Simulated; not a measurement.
Reactions of C₂H₅FOSe, SMILES `CC(O)(F)[SeH]`.

Program: an electronic-structure code. Geometries: PBE0-D4/def2-TZVP. ΔE: electronic, gas phase. CBS: MP2 limit from def2 TZ/QZ plus the TZ coupled-cluster correction, frozen cores. Double bonds are as drawn, so ΔE can hold a change between cis and trans. Functionals use def2-TZVPP. For Ge, Se outer-core shells are correlated without core-valence functions, which leaves a few kJ/mol of doubt a bond. Scalar relativity is left out up to krypton. Each species was taken in one conformer, which may not be the lowest.

```tsv
reaction	B2PLYP (kJ/mol)	CCSD(T)/CBS(def2) (kJ/mol)
`CC(O)(F)[SeH]` + `C=C[SiH2]O` → `O[SiH2]/C=C/[SeH]` + `CC(O)F`	-18	-12
`CC(O)(F)[SeH]` + `C[O][GeH3]` → `C[O][GeH2][SeH]` + `CC(O)F`	-117	-115
`CC(O)(F)[SeH]` + `O[SiH](O)S` → `CS[SiH](O)O` + `OC(F)[SeH]`	33	37
`CC(O)(F)[SeH]` + `CC(=N)S` → `C/N=C(\C)S` + `OC(F)[SeH]`	51	57
`CC(O)(F)[SeH]` + `[OH][AlH][SiH3]` → `[OH][AlH][SiH2][SeH]` + `CC(O)F`	-107	-109
`CC(O)(F)[SeH]` + `NCF` → `NC(F)[SeH]` + `CC(O)F`	13	15
```

Largest T1 diagnostic: 0.014, for `[OH][AlH][SiH3]`.

Wall times of runs on species here: CCSD(T)/def2-TZVPP single point (15 runs), 8 s to 8.7 min each. They ran on 2 to 4 threads of various AMD EPYC, Arm Neoverse and Intel Xeon processors (where recorded), plus one NVIDIA H100 GPU for one of the runs. Some shared hosts and GPUs; development build.
